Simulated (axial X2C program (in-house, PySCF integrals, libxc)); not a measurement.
Spin–orbit effects down a group: molecules with F, HF

All values come from calculations with an in-house all-electron X2C program for linear molecules (integrals from PySCF), spin-free (one-electron X2C) or two-component (2c: spin–orbit coupling with atomic mean-field Coulomb and Gaunt terms, which also bring small scalar terms), in Dyall basis sets with cores contracted in-house; open shells are unrestricted.

Basis sets: Au dyall-cv3z, Cu dyall-v3z, F dyall-av3z, F dyall-v3z, Rg dyall-cv3z.

| molecule | spin-free state | Re (Å) | ωe (cm⁻¹) | De (eV) | 2c state | Re 2c (Å) | ωe 2c (cm⁻¹) | De 2c (eV) |
| --- | --- | --- | --- | --- | --- | --- | --- | --- |
| CuF | M_S = 0, Λ = 0 | 1.804 | 572.9 | 2.31 | Ω = 0 | 1.804 | 572.6 | 2.30 |
| AuF | M_S = 0, Λ = 0 | 1.973 | 521.1 | 1.12 | Ω = 0 | 1.966 | 525.4 | 1.14 |
| RgF | M_S = 0, Λ = 0 | 1.862 | 776.7 | 0.30 | Ω = 0 | 1.880 | 711.0 | 0.35 |

Problem. Work out the shifts from the spin-free to the two-component result.

Solution. 

```json
{"molecule": "CuF", "2c state": "Ω = 0", "ΔRe (Å)": "0.000", "Δωe (cm⁻¹)": "-0.3", "ΔDe (eV)": "-0.01"}
{"molecule": "AuF", "2c state": "Ω = 0", "ΔRe (Å)": "-0.007", "Δωe (cm⁻¹)": "4.3", "ΔDe (eV)": "0.02"}
{"molecule": "RgF", "2c state": "Ω = 0", "ΔRe (Å)": "0.018", "Δωe (cm⁻¹)": "-65.7", "ΔDe (eV)": "0.05"}
```

Shifts of one unit in the last digit are rounding.

Each entry is the lowest single determinant of a limited PBE0 search at one distance. De goes to single-determinant-based atoms at the same level (for ions the charge split of lowest energy) and is withheld (n/a) where an atom does not fit its ground term or J level. Main or longest-lived isotopes.

Cost: 6 timed runs behind this (inputs of 2 atoms) took 1.4 to 29 s of wall time each (median 7.2 s), on 1 to 2 threads of Intel Xeon at 2.3 GHz or Intel Xeon at 2.5 GHz (Skylake/Cascade Lake), where recorded. Some hosts were shared, so the times are rough.
